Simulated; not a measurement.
Values are calculated unless marked as measured or tabulated.
Rn4+, configuration [Xe] 4f14 5d10 6s1.5 6p2.5 (fractional occupations, a model configuration).

Level of theory: non-relativistic Kohn-Sham, LDA (Slater exchange, Perdew-Wang correlation), spin-polarised, spherical densities, point nucleus; open shells are filled with parallel spins first (spin-orbit coupling, left out, can overturn this in heavy ions); relativity is left out, which matters for an element this heavy (a radial shooting solver on a logarithmic mesh with Libxc functionals).

Energy parts (hartree):
part                       energy
total                 -21857.4546
kinetic                21850.9436
electron-nucleus      -51827.2855
Hartree                 8499.3762
exchange-correlation    -380.4889

Orbitals (lengths in bohr, moments of r in powers of bohr; r(max) is where P^2 peaks):
orbital  occ.  eigenvalue (hartree)   r(max)
1s up       1             -3206.370  0.01168
1s down     1             -3206.366  0.01168
2s up       1             -548.1816  0.06335
2s down     1             -548.1798  0.06335
2p up       3             -529.1382  0.04905
2p down     3             -529.1357  0.04905
3s up       1             -134.9693   0.1721
3s down     1             -134.9670   0.1721
3p up       3             -125.7735   0.1614
3p down     3             -125.7710   0.1614
3d up       5             -108.5458   0.1262
3d down     5             -108.5434   0.1262
4s up       1             -32.82742   0.3791
4s down     1             -32.82349   0.3791
4p up       3             -28.70566   0.3766
4p down     3             -28.70154   0.3766
4d up       5             -21.04656   0.3657
4d down     5             -21.04230   0.3657
4f up       7             -10.54971   0.3162
4f down     7             -10.54532   0.3162
5s up       1              -7.47285   0.8030
5s down     1              -7.46197   0.8031
5p up       3              -5.98986   0.8361
5p down     3              -5.97745   0.8361
5d up       5              -3.48470   0.9293
5d down     5              -3.46405   0.9283
6s up       1              -2.07315    1.784
6s down   0.5              -1.98713    1.770
6p up     2.5              -1.66950    1.964
6p down     0              -1.58186    1.956

The highest occupied level is 6p up at -45.430 eV. Spin moment in Bohr magnetons: 3. Virial ratio -V/T = 2.00030. The density falls to 0.001 e/bohr^3 at r = 3.67 bohr. Summed over all electrons, <r^2> = 45.15 bohr^2, which gives a Langevin (diamagnetic) susceptibility term of -35.8 x 10^-6 cm^3/mol.

The run behind this took 0.31 s of wall time on one thread of Arm Neoverse N1. The host was shared, so the time is rough.
